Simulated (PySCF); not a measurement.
Someone meant to run B3LYP/6-31G, IEF-PCM(water) run with PySCF on C2H5FZn, singlet, geometry from GFN2-xTB (such geometries of metal compounds can be far from the true shape).

The PySCF input:
```python
from pyscf import gto, scf, dft, solvent

mol = gto.Mole()
mol.atom = '''
    Zn    0.352195   -0.068929    0.550990
    F     0.484897    1.629140    0.884374
    C    -0.496759   -1.212514   -0.872706
    C    -1.160853   -0.257813   -1.851473
    H    -1.231704   -1.884275   -0.440678
    H     0.249947   -1.815804   -1.379191
    H    -0.435879    0.413173   -2.310317
    H    -1.927476    0.344241   -1.365503
    H    -1.639148   -0.829756   -2.648295
'''
mol.basis = '6-31g'
mol.charge = 0
mol.spin = 0
mol.verbose = 4
mol.build()

mf = dft.RKS(mol)
mf.xc = 'b3lyp'
mf = mf.PCM()
mf.with_solvent.method = 'IEFPCM-SMD'
mf.with_solvent.eps = 78.3553
mf.kernel()
```

It wrote (shortened):

```
level_shift factor = 0
DIIS = <class 'pyscf.scf.diis.CDIIS'>
diis_start_cycle = 1
diis_space = 8
diis_damp = 0
SCF conv_tol = 1e-09
SCF conv_tol_grad = None
SCF max_cycles = 50
direct_scf = True
direct_scf_tol = 1e-13
XC library pyscf.dft.libxc version 7.1.2
    S. Lehtola, C. Steigemann, M. J. T. Oliveira, and M. A. L. Marques,  SoftwareX 7, 1–5 (2018)
XC functionals = b3lyp
    P. J. Stephens, F. J. Devlin, C. F. Chabalowski, and M. J. Frisch,  J. Phys. Chem. 98, 11623 (1994)
radial grids:
    Treutler-Ahlrichs [JCP 102, 346 (1995); DOI:10.1063/1.469408] (M4) radial grids

becke partition: Becke, JCP 88, 2547 (1988); DOI:10.1063/1.454033
pruning grids: <function nwchem_prune>
grids dens level: 3
symmetrized grids: False
atomic radii adjust function: <function treutler_atomic_radii_adjust>
small_rho_cutoff = 0
******** <class 'pyscf.solvent.pcm.PCM'> (In testing) ********

WARN: PCM is an experimental feature. It is still in testing.
Features and APIs may be changed in the future.

lebedev_order = 29 (302 grids per sphere)
eps = 78.3553
frozen = False
Set gradient conv threshold to 3.16228e-05
Initial guess from minao.
tot grids = 112184
Traceback (most recent call last):
  File "input.py", line 26, in <module>
  File "<string>", line 2, in kernel
  File "site-packages/pyscf/scf/hf.py", line 2099, in scf
  File "site-packages/pyscf/scf/hf.py", line 132, in kernel
  File "site-packages/pyscf/solvent/_attach_solvent.py", line 88, in get_veff
  File "site-packages/pyscf/solvent/ddcosmo.py", line 764, in kernel
  File "site-packages/pyscf/solvent/pcm.py", line 470, in _get_vind
  File "site-packages/pyscf/solvent/pcm.py", line 445, in build
RuntimeError: Unknown implicit solvent model: IEFPCM-SMD
```

Q: Why isn't this the intended calculation, and what should change?

A: The model's name is misspelt. The program stops before any SCF cycle: `RuntimeError: Unknown implicit solvent model: IEFPCM-SMD`. Mend: 'IEF-PCM'.
```diff
 mf = mf.PCM()
-mf.with_solvent.method = 'IEFPCM-SMD'
+mf.with_solvent.method = 'IEF-PCM'
 mf.with_solvent.eps = 78.3553
```
The mended run converges to -1958.18964 Eh.
